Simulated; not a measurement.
Reactions of C2H9ClSi2, SMILES `C[SiH2][SiH](C)Cl`.

Computed with an electronic-structure code on PBE0-D4/def2-TZVP structures; ΔE is electronic, products minus reactants. CBS: MP2 limit from def2 TZ/QZ plus the TZ coupled-cluster correction, frozen cores. This one scheme is used for every species, atoms too. DFT in def2-TZVPP. No spin–orbit coupling; open shells (•) take unrestricted orbitals. Spin–orbit coupling would lower the free atoms: a little for Cl. For Br, Mg outer-core shells are correlated without core-valence functions, so the limit isn't a true one: a few kJ/mol of doubt a bond, and 10 to 20 or more in all where bonds break to atoms. Scalar relativity is left out up to krypton. Each species was taken in one conformer, which may not be the lowest.

```
                                                                 reaction  HF/CBS(def2) (kcal/mol)  r2SCAN-D4 (kcal/mol)  CCSD/CBS(def2) (kcal/mol)  CCSD(T)/CBS(def2) (kcal/mol)
                    `C[SiH2][SiH](C)Cl` + H–F → `C[SiH2][SiH](F)Cl` + CH₄                    -38.3                 -33.7                      -32.5                         -31.8
                     `C[SiH2][SiH](C)Cl` + H–F → `C[SiH2][SiH](C)F` + HCl                    -10.6                  -7.0                       -6.7                          -6.0
                    `C[SiH2][SiH](C)Cl` + H₂O → `C[SiH](Cl)[SiH2]O` + CH₄                    -24.6                 -21.4                      -20.5                         -20.1
                 `C[SiH2][SiH](C)Cl` + `OCO` → `C[SiH2]OCO` + `C[SiH2]Cl`                    -28.5                 -21.1                      -22.8                         -22.0
`C[SiH2][SiH](C)Cl` + `[OH][Mg][Br]` → `C[O][Mg][Br]` + `C[SiH2][SiH2]Cl`                     20.4                  25.5                       25.3                          25.7
                             `C[SiH2][SiH](C)Cl` → Cl• + `C[SiH][SiH2]C`•                     84.3                 108.9                      110.1                         112.4
              `C[SiH2][SiH](C)Cl` → `C[SiH2][SiH2]Cl` + `[CH2]` (triplet)                     78.9                 110.9                      112.8                         115.7
                   `C[SiH2][SiH](C)Cl` + HCl → `C[SiH2][SiH](Cl)Cl` + CH₄                    -25.7                 -24.8                      -24.0                         -24.0
                 `C[SiH2][SiH](C)Cl` + CH₃OH → `CO[SiH](C)Cl` + `C[SiH3]`                    -32.4                 -26.2                      -27.3                         -26.7
                       `C[SiH2][SiH](C)Cl` + H₂ → `C[SiH2][SiH2]Cl` + CH₄                    -10.6                  -4.2                       -5.6                          -4.6
```

Largest T1 diagnostic: 0.013, for `C[SiH][SiH2]C`•.

Wall times of runs on species here (2 to 14 atoms): PBE0-D4/def2-TZVPP single point (21 runs), 0.05 to 8.5 s each on 2 to 4 threads, plus one NVIDIA H100 GPU for 2 of the runs; r2SCAN-D4/def2-TZVPP single point (21 runs), 0.2 to 10 s each on 2 to 4 threads, plus one NVIDIA H100 GPU for 2 of the runs; CCSD(T)/def2-TZVPP single point (21 runs), 0.1 s to 4.7 min each on 2 to 4 threads, plus one NVIDIA H100 GPU for 3 of the runs; PBE0-D4/def2-TZVP relaxation (21 runs), 0.15 to 72 s each on 2 to 4 threads, plus one NVIDIA H100 GPU for 2 of the runs; PBE0-D4/def2-TZVP vibrational analysis (16 runs), 0.15 s to 7.8 min each on 2 to 4 threads, plus one NVIDIA H100 GPU for one of the runs. They ran on various AMD EPYC and Arm Neoverse processors (where recorded). Some hosts and some GPUs were shared with other jobs. The program was a development build.
